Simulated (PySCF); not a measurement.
Unrelated species, one level of theory. Method used: TDDFT B3LYP/def2-SVPD, vertical, gas phase, core orbitals frozen in the response (PySCF). Geometries: PBE0-D3(BJ)/def2-SVP; one conformer of each isolated species. Triplets are in the Tamm–Dancoff approximation. Relativistic effects are left out although some hold elements past zinc.

**Question.** Rank by computed LUMO energy, lowest first.
A. `FC[O+]([AlH3-])CF`
B. `CB(C)O`
C. `F[SiH2][AsH][SiH3]`
D. `C/C(Cl)=C/S(C)(=O)=O`
E. `[NH2][Ge]([Cl])([Cl])[Cl]`

**Answer.** E (-1.96 eV), D (-1.74 eV), C (-0.70 eV), A (-0.28 eV), B (-0.16 eV).

| SMILES | LUMO (eV) | gap (eV) | T1 (eV) | S1 (eV) | α (au) | S1 mainly |
| --- | --- | --- | --- | --- | --- | --- |
| [NH2][Ge]([Cl])([Cl])[Cl] | -1.96 | 6.45 | 5.04 | 5.44 | 79.4 | H→L (98%) |
| C/C(Cl)=C/S(C)(=O)=O | -1.74 | 6.27 | – | 5.46 | 91.9 | H-1→L (85%) |
| F[SiH2][AsH][SiH3] | -0.70 | 6.70 | 5.25 | 5.71 | 91.5 | H→L (96%) |
| FC[O+]([AlH3-])CF | -0.28 | 7.24 | 5.84 | 6.23 | 65.4 | H→L (88%) |
| CB(C)O | -0.16 | 8.09 | 6.62 | 7.10 | 45.3 | H→L+1 (94%) |

H and L stand for HOMO and LUMO; a dash means that no computed state gives the value.

- `[NH2][Ge]([Cl])([Cl])[Cl]`: Löwdin shares by element: HOMO nitrogen 63%, chlorine 18% or more, hydrogen 12%; LUMO chlorine 64%, germanium 24%.
- `C/C(Cl)=C/S(C)(=O)=O`: Löwdin shares by element: HOMO carbon 50% or more, chlorine 20%, oxygen 14% or more (atoms not listed hold the other 16%); LUMO carbon 59% or more, chlorine 9%, sulfur 8% (atoms not listed hold the other 23%).
- `F[SiH2][AsH][SiH3]`: Löwdin shares by element: HOMO arsenic 61%, silicon 23%, hydrogen 5% or more; LUMO silicon 42%, arsenic 22%, hydrogen 9% or more (atoms not listed hold the other 27%).
- `FC[O+]([AlH3-])CF`: Löwdin shares by element: HOMO hydrogen 56% or more, aluminium 37%, oxygen 4%; LUMO aluminium 29%, carbon 24%, hydrogen 7% or more (atoms not listed hold the other 40%).
- `CB(C)O`: Löwdin shares by element: HOMO carbon 44%, boron 23%, oxygen 18% (atoms not listed hold the other 16%); LUMO boron 42%, oxygen 15%, hydrogen 11% or more, carbon 9% or more (atoms not listed hold the other 22%).

Time and hardware: 5 timed runs behind this (TDDFT B3LYP/def2-SVPD; inputs of 7 to 15 atoms) took 11 s to 1.7 min of wall time each (median 58 s), on one thread of AMD EPYC or Arm Neoverse V2 (where recorded). Some hosts were shared with other jobs, which can slow a run.
